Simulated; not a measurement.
Input:

Input:
```yaml
crystal:
  periodic: [false, false, false]
  atoms:
    - {symbol: Ta, position_ang: [-0.00000000, -0.00000000, -0.16506732]}
    - {symbol: O, position_ang: [0.00000000, 0.00000000, 1.50623933]}
basis:
  gaussian:
    orbitals: def2-TZVPD
hamiltonian:
  xc: {name: revPBE}
total_charge: 1
magnetization: {spin_polarized: true, initial_magnetization: 2}
output: {forces: true}
```

Problem. What final total energy does it print?

Solution. -131.99179 Eh (revPBE/def2-TZVPD). The basis has 83 functions.

The spin state was set by rule; other spins were not relaxed.
